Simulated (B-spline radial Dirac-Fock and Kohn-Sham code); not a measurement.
Binding energies of Lr²⁵⁺ at several levels of theory

System: lawrencium as Lr²⁵⁺, [Xe] 4f14 5d10.

The density-functional columns are spherical, spin-unpolarised Dirac-Kohn-Sham results without Breit or QED terms: −ε is minus the orbital energy of the initial state and ΔSCF the difference of two total energies. The reference in the last column comes from Dirac-Fock energy differences between relaxed states, corrected for Breit and QED terms. All numbers are from a radial B-spline solver, in eV; a selection of levels is shown. For the 1s level of heavy atoms much of the gap between ΔSCF and the reference is the Breit and QED part, -1104.5 eV here; for other levels the error of the functional can be larger.

```tsv
level	LDA −ε	LDA ΔSCF	Dirac-Fock
K	153784.8	154737.8	153619.8
L1	30561.6	30758.9	30755.9
L2	29672.4	29932.6	29765.9
L3	22850.2	23037.8	23022.0
M1	8457.4	8525.5	8599.9
M2	8035.8	8109.6	8146.8
M3	6417.3	6479.2	6534.5
M4	5752.3	5825.3	5843.2
M5	5448.8	5518.1	5544.3
N1	2745.7	2780.9	2836.0
N2	2546.5	2582.1	2624.0
N3	2097.5	2129.5	2173.2
N4	1783.4	1816.0	1843.1
N5	1704.8	1736.5	1764.2
N6	1292.2	1325.9	1328.1
N7	1269.8	1303.0	1306.3
O1	1098.6	1119.3	1135.8
O2	1012.2	1032.7	1042.1
O3	881.4	899.9	912.5
O4	750.4	768.2	766.7
O5	728.8	746.2	745.5
```

For the outermost level NIST gives 745 ± 4 eV (theoretical); the differences from it are LDA −ε -16.15, LDA ΔSCF +1.21, Dirac-Fock +0.54 eV.

Values without a named source are computed, but for edge energies of neutral atoms, which are taken from tables.
